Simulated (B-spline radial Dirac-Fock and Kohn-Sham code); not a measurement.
**Magnetic form factor of the 3d shell of Th⁶⁵⁺**

System: thorium as Th⁶⁵⁺ in the configuration [Ar] 3d7.

Model: Dirac-Fock orbitals of the configuration average with a finite nucleus. Program: an atomic code on a B-spline grid. ⟨j_K⟩ is the integral of the 3d radial density with the spherical Bessel function j_K(4πsr), s = sin θ/λ.

```
s (Å⁻¹)    ⟨j0⟩    ⟨j2⟩    ⟨j4⟩
      0  1.0000  0.0000  0.0000
   0.05  0.9996  0.0002  0.0000
    0.1  0.9984  0.0006  0.0000
   0.15  0.9965  0.0014  0.0000
    0.2  0.9938  0.0025  0.0000
   0.25  0.9903  0.0039  0.0000
    0.3  0.9861  0.0055  0.0000
   0.35  0.9812  0.0075  0.0000
    0.4  0.9755  0.0098  0.0000
   0.45  0.9691  0.0123  0.0001
    0.5  0.9619  0.0151  0.0001
    0.6  0.9456  0.0215  0.0002
    0.7  0.9268  0.0288  0.0004
    0.8  0.9054  0.0370  0.0006
    0.9  0.8819  0.0460  0.0009
      1  0.8562  0.0556  0.0014
    1.1  0.8288  0.0657  0.0020
    1.2  0.7997  0.0763  0.0027
    1.4  0.7377  0.0982  0.0048
    1.6  0.6720  0.1202  0.0077
```

Radial moments of the shell: ⟨r²⟩ = 0.02107, ⟨r⁴⟩ = 0.0007464, ⟨r⁶⟩ = 3.996e-05 in powers of bohr.

Values without a named source are computed, but for edge energies of neutral atoms, which are taken from tables.
